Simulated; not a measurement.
```yaml
crystal:
  periodic: [false, false, false]
  atoms:
    - {symbol: Fe, position_ang: [-0.000064, -0.000007, -0.000039]}
    - {symbol: C, position_ang: [0.002488, -0.010332, 1.796479]}
    - {symbol: O, position_ang: [0.004135, -0.017109, 2.943356]}
    - {symbol: C, position_ang: [-0.002821, 0.009380, -1.796578]}
    - {symbol: O, position_ang: [-0.004669, 0.015163, -2.943463]}
    - {symbol: C, position_ang: [1.791183, 0.013992, -0.002672]}
    - {symbol: O, position_ang: [2.941194, 0.023171, -0.004308]}
    - {symbol: C, position_ang: [-0.906727, 1.544885, 0.009670]}
    - {symbol: O, position_ang: [-1.488607, 2.536846, 0.015828]}
    - {symbol: C, position_ang: [-0.884237, -1.557900, -0.007013]}
    - {symbol: O, position_ang: [-1.451885, -2.558089, -0.011259]}
basis:
  gaussian: {orbitals: def2-SVPD, final_grid: {core_spheres: 1, valence_spheres: 1, degree: 5}}
total_charge: 1
magnetization: {spin_polarized: true, initial_magnetization: 1}
hamiltonian: {xc: {name: r2SCAN}}
scf: {omitted_lower_state_checks: [starts]}
```

```sh
$ dft run in.yaml --threads 4 --pin off --events-out ev --progress --plain --max-ram 8704MiB
```

Shortened log:

```
Functional definition: r2SCAN
2154 factors; their error is unknown
mean field evaluation 1: about -49757.6089 eV, gradient 8.3e1 eV
mean field evaluation 2: about -49500.4279 eV, gradient 2.1e2 eV
mean field evaluation 4: about -49690.4137 eV, gradient 1.7e2 eV
mean field evaluation 8: about -49701.7792 eV, gradient 7.6e1 eV
mean field evaluation 16: about -49718.1109 eV, gradient 2.2e-3 eV
mean field evaluation 32: about -49718.3030 eV, gradient 7.5e-6 eV
a density is far from that of the atoms, so the factors are made again for it
2574 factors; integrals over basis functions are off by at most 1.1e-3 eV
mean field -49718.30290739 eV, -1827.1139315706 hartree, gradient 9.9e-6 eV, S^2 0.847961; 0 other end points of the search recorded, 0 dependent functions left out
reference -49718.30303962 eV, -1827.1139364300 hartree; 48, 47 occupied and 201, 202 virtual orbitals, 2574 factors
Total energy: -49718.30303962 eV, -1827.1139364300 hartree
Checks for a lower state left out: starts
```

In this input the integration grid is far too coarse. Self-consistency was reached. The result belongs to that input, not to the species as meant.

Cost: the run behind this (11 atoms in its input) took 20 s on 4 threads of Intel Xeon 6975P-C. The host was shared with other jobs. The program was a development build.
